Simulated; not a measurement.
Two members of one family (Series CdMeX), computed with an electronic-structure code in the gas phase; def2 core potentials for Cd, no spin–orbit coupling. The two geometries come from different levels. Binding counts from free atoms in the multiplicity of their measured ground term, without zero-point energy. A dash marks a value that wasn't run or was left out as unsound. The structures are stationary points that may keep the symmetry of their start.

First: CdMe(SiH3) (singlet, charge 0, r2SCAN-D4/def2-TZVP geometry).

Cartesian coordinates in Å:
```
Cd 0.028 0.144 0.177
C 0.161 1.541 1.775
H -0.301 2.487 1.487
H 1.205 1.730 2.035
H -0.353 1.159 2.658
Si -0.151 -1.491 -1.712
H 0.557 -2.774 -1.435
H 0.423 -0.953 -2.979
H -1.570 -1.842 -2.005
```

| level | HOMO (eV) | LUMO (eV) | gap (eV) | vertical IE (eV) | vertical triplet (eV) | binding per atom (eV) |
| --- | --- | --- | --- | --- | --- | --- |
| r2SCAN-D4/def2-TZVP | -5.98 | -1.25 | 4.73 | 8.55 | 4.14 | 2.95 |
| r2SCAN-D4/def2-TZVPD | -5.98 | -1.26 | 4.72 | – | – | 2.95 |
| PBE0-D4/def2-TZVP | -6.78 | -0.80 | 5.98 | 8.66 | 4.31 | 2.92 |
| r2SCAN0-D4/def2-TZVP | -6.91 | -0.67 | 6.24 | – | – | 2.93 |
| ωB97X-V/def2-TZVP | -8.94 | 0.91 | 9.85 | – | – | 2.97 |

Metal–donor distances: 1 × C 2.13 Å, 1 × Si 2.50 Å.

Second: CdMe(vinyl) (singlet, charge 0, PBE-D4/def2-SVP geometry).

```csv
atom,x (Å),y (Å),z (Å)
Cd1,0.554,-0.064,-0.019
C2,2.090,-0.860,-1.244
H3,2.066,-0.397,-2.252
H4,1.970,-1.955,-1.360
H5,3.085,-0.665,-0.797
C6,-0.987,0.722,1.188
C7,-2.298,0.683,0.868
H8,-0.725,1.202,2.152
H9,-2.675,0.229,-0.066
H10,-3.079,1.106,1.529
```

What does the change do? Estimate second minus first.


```tsv
level	Δ HOMO (eV)	Δ LUMO (eV)	Δ gap (eV)	Δ vertical IE (eV)	Δ vertical triplet (eV)	Δ binding per atom (eV)
r2SCAN-D4/def2-TZVP	-0.11	0.08	0.19	0.16	-0.29	0.68
r2SCAN-D4/def2-TZVPD	-0.12	0.07	0.18	–	–	0.68
PBE0-D4/def2-TZVP	-0.22	0.24	0.46	0.22	-0.33	0.71
r2SCAN0-D4/def2-TZVP	-0.23	0.24	0.46	–	–	0.65
ωB97X-V/def2-TZVP	-0.31	0.35	0.66	–	–	0.65
```

Metal–donor distances: 2 × C 2.11 to 2.12 Å.

Wall times: r2SCAN0-D4/def2-TZVP single point (2 runs, 9 to 10 atoms), 2.7 to 2.9 s each; PBE0-D4/def2-TZVP single point (6 runs, 9 to 10 atoms), 1.2 to 8 s each; wB97X-V/def2-TZVP single point (2 runs, 9 to 10 atoms), 4 to 5 s each; r2SCAN-D4/def2-TZVP single point (6 runs, 9 to 10 atoms), 2.2 to 13 s each; r2SCAN-D4/def2-TZVP relaxation (9 atoms), 6 s; PBE-D4/def2-SVP relaxation (10 atoms), 11 s; r2SCAN-D4/def2-TZVPD single point (4 runs, 9 to 10 atoms), 2.6 to 21 s each. They ran on 4 threads of Arm Neoverse V1 or Arm Neoverse V2. The times give a sense of scale, and aren't a controlled comparison. The hosts were shared, and the program was a development build.
